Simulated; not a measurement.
Reactions of `NC[NH][AlH2]`.

Computed with an electronic-structure code on PBE0-D4/def2-TZVP structures; ΔE is electronic, products minus reactants. CCSD(T)/CBS is the MP2 limit (def2-TZVPP, def2-QZVPP) plus CCSD(T) − MP2 in def2-TZVPP, frozen cores. This one scheme is used for every species. def2 core potentials past Kr. For In outer-core shells are correlated without core-valence functions, which leaves a few kJ/mol of doubt a bond. One conformer a species, not always the lowest.

Problem. Order these by ΔE at CCSD(T)/CBS, lowest first. (Best estimate.)
A. `NC[NH][AlH2]` + `COB[SiH3]` → `CO[B]([AlH2])[SiH3]` + `NCN`
B. `NC[NH][AlH2]` + `[OH][InH2]` → `NC[O][InH2]` + `[NH2][AlH2]`
C. `NC[NH][AlH2]` + `C1N[SiH2]1` → `[AlH2][N]1C[SiH2]1` + `NCN`
D. `NC[NH][AlH2]` + `OC[SiH2][SiH3]` → `[AlH2][O]C[SiH2][SiH3]` + `NCN`
E. `NC[NH][AlH2]` + `C[Si](O)(F)F` → `C[Si](F)(F)[O][AlH2]` + `NCN`

Solution. E (-15.8 kcal/mol), D (-9.8 kcal/mol), C (-4.1 kcal/mol), B (0.0 kcal/mol), A (+33.6 kcal/mol).

Largest T1 diagnostic: 0.017, for `[OH][InH2]`.

Wall-clock times of runs on species here: CCSD(T)/def2-TZVPP single point (13 runs), 8 s to 17 min each. They ran on 2 to 4 threads of various AMD EPYC, Arm Neoverse and Intel Xeon processors (where recorded). Some shared hosts; development build.
